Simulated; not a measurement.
A set of 12 reactions (group exchange), with CCSD(T)/CBS values in kJ/mol:

| reaction | ΔE |
| --- | --- |
| `C[O][InH][CH2]F` + BH₃ → `[BH2][InH][CH2]F` + CH₃OH | 41.1 |
| `CN(C)CCCN` + `[SiH3]CS` → `NCC([SiH3])S` + `CCN(C)C` | -8.5 |
| `C#C[CH2][GaH][CH3]` + `[SiH3]S` → `[CH3][GaH][SiH2]S` + `C#CC` | -17.2 |
| `[SiH3][B](Cl)[GaH2]` + `CCOCCF` → `FC[B](Cl)[GaH2]` + `CCOC[SiH3]` | -23.0 |
| `C[O][Al]([F])[SiH3]` + `C=C(C)F` → `C=C(F)C[SiH3]` + `C[O][AlH][F]` | 13.4 |
| `CO[B](F)[GaH2]` + `F[CH2][AlH2]` → `F[CH2][AlH][GaH2]` + `COBF` | -46.6 |
| `[SiH3][SiH2]B1C[SiH2]1` + `CBN` → `CB(N)[SiH3]` + `[SiH3]B1C[SiH2]1` | 25.6 |
| `CCB(N)Cl` + CH₄ → `CCB(C)N` + HCl | 98.6 |
| `C/C(O)=C/N` + SiH₄ → `C/C([SiH3])=C\N` + H₂O | -61.8 |
| `C[SiH](N)[GeH3]` + `C#N` → `C[SiH]([GeH3])C#N` + NH₃ | -3.4 |
| `[CH3][SnH]([CH3])[Cl]` + `C#C` → `C#[C][SnH]([CH3])[CH3]` + HCl | 81.4 |
| `N[SiH2][CH2][AlH2]` + CH₄ → `C[SiH2][CH2][AlH2]` + NH₃ | 54.0 |

Program: an electronic-structure code. Geometries: PBE0-D4/def2-TZVP. ΔE: electronic, gas phase. CCSD(T)/CBS adds triple-zeta CCSD(T) − MP2 to the extrapolated MP2 energy (def2 sets, frozen cores). This one scheme is used for every species. Double bonds are as drawn, so ΔE can hold a change between cis and trans. Functionals use def2-TZVPP. B3LYP here is the variant with VWN-RPA as its local correlation; programs differ in this. Elements past krypton have def2 core potentials. For Ga, Ge, In, Sn outer-core shells are correlated without core-valence functions, which leaves a few kJ/mol of doubt a bond. Scalar relativity is left out up to krypton. One conformer a species, not always the lowest. Close contacts that the SMILES don't draw, and that count in the energies: S···Ga 2.84 Å in `[CH3][GaH][SiH2]S`.

Problem. Give the mean, mean absolute and largest difference (level minus CCSD(T)/CBS, kJ/mol) for: PBE-D4, r2SCAN-D4, PBE0-D4, ωB97X-V, ωB97M-V, B2PLYP, PBE, r2SCAN, PBE0, B3LYP, CCSD(T)/def2-TZVPP, HF/def2-QZVPP, MP2/def2-QZVPP, HF/CBS(def2). (Estimate.)

Solution. The calculation gave: 
```json
{"level": "PBE-D4", "mean": "-1.1", "mean absolute": "5.7", "largest": "-17.3"}
{"level": "r2SCAN-D4", "mean": "0.7", "mean absolute": "3.9", "largest": "-10.0"}
{"level": "PBE0-D4", "mean": "-0.8", "mean absolute": "5.2", "largest": "-13.6"}
{"level": "ωB97X-V", "mean": "1.9", "mean absolute": "2.7", "largest": "14.5"}
{"level": "ωB97M-V", "mean": "-0.2", "mean absolute": "3.5", "largest": "10.0"}
{"level": "B2PLYP", "mean": "1.9", "mean absolute": "2.9", "largest": "10.1"}
{"level": "PBE", "mean": "0.0", "mean absolute": "6.7", "largest": "-15.4"}
{"level": "r2SCAN", "mean": "1.0", "mean absolute": "4.2", "largest": "-9.8"}
{"level": "PBE0", "mean": "0.2", "mean absolute": "6.2", "largest": "-16.0"}
{"level": "B3LYP", "mean": "2.9", "mean absolute": "4.4", "largest": "16.6"}
{"level": "CCSD(T)/def2-TZVPP", "mean": "-0.6", "mean absolute": "2.2", "largest": "-9.9"}
{"level": "HF/def2-QZVPP", "mean": "6.5", "mean absolute": "8.1", "largest": "20.2"}
{"level": "MP2/def2-QZVPP", "mean": "-0.9", "mean absolute": "4.1", "largest": "-9.4"}
{"level": "HF/CBS(def2)", "mean": "6.5", "mean absolute": "8.1", "largest": "20.4"}
```

The largest T1 diagnostic in the set is 0.016, for `C[O][InH][CH2]F` (customary mark 0.02).

CCSD(T)/CBS is a level of theory with its own doubt, and the functionals carry their triple-zeta basis error, so these figures describe this set and don't rank the functionals.

Wall-clock times of runs on species here (2 to 21 atoms): PBE-D4/def2-TZVPP single point (45 runs), 0.25 to 9.5 s each on 2 to 8 threads, plus one NVIDIA H100 GPU for 2 of the runs; r2SCAN-D4/def2-TZVPP single point (45 runs), 0.45 to 13 s each on 2 to 8 threads, plus one NVIDIA H100 GPU for 2 of the runs; B97M-V/def2-TZVPP single point (39 runs), 0.55 to 20 s each on 2 to 8 threads, plus one NVIDIA H100 GPU for one of the runs; wB97M-V/def2-TZVPP single point (45 runs), 0.55 to 28 s each on 2 to 8 threads, plus one NVIDIA H100 GPU for 2 of the runs; MP2/def2-QZVPP single point (34 runs), 3.3 to 59 s each on 2 to 8 threads, plus one NVIDIA H100 GPU for 3 of the runs; PBE0-D4/def2-TZVP vibrational analysis (38 runs), 0.8 s to 5.5 min each on 2 to 8 threads, plus one NVIDIA H100 GPU for one of the runs. They ran on various AMD EPYC, Arm Neoverse and Intel Xeon processors (where recorded). Some hosts and some GPUs were shared, so the times are rough. The program was a development build.
